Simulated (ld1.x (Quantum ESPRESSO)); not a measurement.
# Reading a pseudo-wave (astatine (At))

Columns: radius, all-electron u(r) and pseudo u(r) of the 6s shell (level -20.15 eV) of astatine in the configuration [Xe] 4f14 5d10 6s1.5 6p5.5; LDA (PZ), scalar-relativistic, TM scheme, ld1.x (Quantum ESPRESSO) 7.5.

```csv
r (bohr),all-electron,pseudo
0.095,0.1479,-0.0886
0.190,-0.0313,-0.1660
0.285,-0.2978,-0.2230
0.380,-0.1044,-0.2551
0.475,0.2114,-0.2646
0.570,0.4099,-0.2596
0.665,0.4398,-0.2513
0.760,0.3375,-0.2499
0.855,0.1595,-0.2638
0.950,-0.0463,-0.3007
1.045,-0.2475,-0.3666
1.140,-0.4254,-0.4627
1.235,-0.5714,-0.5768
1.330,-0.6836,-0.6837
1.425,-0.7636,-0.7636
1.520,-0.8150,-0.8150
1.615,-0.8422,-0.8422
1.710,-0.8496,-0.8496
1.805,-0.8413,-0.8413
1.900,-0.8210,-0.8210
1.995,-0.7919,-0.7919
2.090,-0.7564,-0.7564
2.185,-0.7168,-0.7168
2.280,-0.6747,-0.6747
2.375,-0.6315,-0.6315
2.470,-0.5882,-0.5882
```

**Question.** How many radial nodes do the two functions have?

**Answer.** The all-electron 6s function has n − l − 1 = 5 (the table is too coarse to show those close to the nucleus); the pseudo-wave has 0, since the states of the same l below it are removed with the core.

**Question.** At about which radius was the pseudo-wave matched?

**Answer.** 1.40 bohr, where the columns begin to agree (steps of 0.10 bohr).

**Question.** Is the pseudo-wave norm-conserving?

**Answer.** Yes: the TM scheme keeps the norm inside the radius equal to the all-electron one, which fixes the energy derivative of the logarithmic derivative at the level.

Timing: the calculation behind this took 3 s of wall time on one thread (processor not recorded).
